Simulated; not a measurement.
Consider the cleavage of the Sn–Si bond: `[CH3][SnH]([F])[SiH3]` + CH₃SH → `C[S][SnH]([CH3])[F]` + SiH₄.

Program: an electronic-structure code. Geometries: PBE0-D4/def2-TZVP. ΔE: electronic, gas phase. CCSD(T)/CBS is the MP2 limit (def2-TZVPP, def2-QZVPP) plus CCSD(T) − MP2 in def2-TZVPP, frozen cores. This one scheme is used for every species. Functionals use def2-TZVPP. Elements past krypton have def2 core potentials. For Sn outer-core shells are correlated without core-valence functions, which leaves a few kJ/mol of doubt a bond. One conformer a species, not always the lowest.

`[CH3][SnH]([F])[SiH3]`:

Cartesian coordinates in Å:
```
C -0.233 1.547 -1.237
Sn 0.812 -0.003 -0.215
F 1.211 -1.279 -1.620
Si -0.532 -1.360 1.500
H -0.463 2.365 -0.553
H 0.394 1.922 -2.047
H -1.160 1.153 -1.652
H 2.359 0.505 0.315
H -0.881 -0.486 2.652
H -1.783 -1.855 0.871
H 0.275 -2.509 1.986
```

CH₃SH:

Cartesian coordinates in Å:
```
C -0.265 -0.141 0.389
S 0.321 1.026 -0.858
H -0.783 -0.985 -0.065
H -0.973 0.408 1.010
H 0.550 -0.494 1.021
H 1.150 0.186 -1.496
```

`C[S][SnH]([CH3])[F]`:

```xyz
12

C    -0.273   -2.112   -0.034
S    -1.752   -1.059    0.087
Sn   -0.719    1.029    0.567
C     0.910    1.486   -0.719
F     0.154    0.798    2.278
H    -0.633   -3.124   -0.221
H     0.367   -1.813   -0.864
H     0.290   -2.107    0.898
H    -1.919    2.212    0.811
H     0.562    1.572   -1.749
H     1.652    0.691   -0.649
H     1.361    2.426   -0.403
```

SiH₄:

Cartesian coordinates in Å:
```
Si 0.000 0.000 0.000
H 1.029 1.059 -0.158
H -0.951 0.390 1.071
H 0.659 -1.279 0.365
H -0.736 -0.170 -1.278
```

Question: Is it downhill or uphill in electronic energy at CCSD(T)/CBS, and by how much? (Best estimate.)

Answer: Computed: Downhill: ΔE = -10.5 kcal/mol.

Question: What do these levels give: revPBE-D4, ωB97X-V, PBE, BLYP, CAM-B3LYP, HF/def2-TZVPP? (An estimate is asked.)

Answer: The calculation gave: revPBE-D4 -9.1, ωB97X-V -9.6, PBE -7.5, BLYP -8.4, CAM-B3LYP -8.9, HF/def2-TZVPP -10.4 kcal/mol.

Largest T1 diagnostic among the species: 0.013.

Leaving LDA and LC-ωPBE aside and taking each functional with its dispersion term where it has one, the values, not all of them listed here, spread over 2.0 kcal/mol, from BHLYP-D4 to PBE-D4. The D4 term adds −1.4 kcal/mol with B3LYP and −0.8 kcal/mol with PBE0; it sums over pairs of atoms, weighted by their polarisabilities, and B3LYP, whose exchange is more repulsive, gets the larger term.

B3LYP here is the variant with VWN-RPA as its local correlation; programs differ in this.

Wall times of runs on species here (5 to 12 atoms): revPBE-D4/def2-TZVPP single point (4 runs), 0.3 to 6.5 s each on 2 to 4 threads, plus one NVIDIA H100 GPU for one of the runs; PBE0-D4/def2-TZVPP single point (4 runs), 0.35 to 4.7 s each on 2 to 4 threads, plus one NVIDIA H100 GPU for one of the runs; MP2/def2-QZVPP single point (2 runs), 8 to 16 s each on 2 to 4 threads, plus one NVIDIA H100 GPU for one of the runs; PBE0-D4/def2-TZVP vibrational analysis (4 runs), 7.5 s to 2.8 min each on 2 to 4 threads, plus one NVIDIA H100 GPU for one of the runs. They ran on various AMD EPYC and Intel Xeon processors (where recorded). Some hosts and some GPUs were shared, and the program was a development build.
